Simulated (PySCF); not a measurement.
HCdCl (SMILES [Cl][CdH]), singlet, geometry from GFN2-xTB (which bends the molecule here, though HCdCl is linear in truth; the dipole moment and excitation energies are those of the bent shape) (core potentials on Cd).

Here is a job for PySCF.
```python
from pyscf import gto, scf, dft, tdscf

mol = gto.M(
    atom='''
Cd   -0.256755   -0.209645   -0.446947
H    -1.379922   -0.292360   -1.607073
Cl    0.806127    0.609137    1.356501
''',
    basis='def2-svp',
    ecp={'Cd': 'def2-svp'},
    charge=0,
    spin=0,
    verbose=4,
)

mf = dft.RKS(mol)
mf.xc = 'blyp'
mf.kernel()
td = mf.TDDFT()
td.nstates = 5
td.kernel()
td.analyze(verbose=3)
```

Question: Give the dipole moment at the level BLYP/def2-SVP, TDDFT run with PySCF.

Answer: 1.84 D

Question: Estimate the total energy that BLYP/def2-SVP, TDDFT returns for this input.

Answer: -628.3578 Eh

Question: Give the Mulliken (on the basis functions themselves) charges in atom order at the level BLYP/def2-SVP, TDDFT.

Answer: Cd1 0.39, H2 -0.11, Cl3 -0.28

Question: Give the excitation energies found at the level BLYP/def2-SVP, TDDFT.

Answer: 4.87, 4.96, 5.61, 5.79, 6.19 eV

Question: What is the computed nuclear repulsion energy (BLYP/def2-SVP, TDDFT)?

Answer: 88.9618 Eh
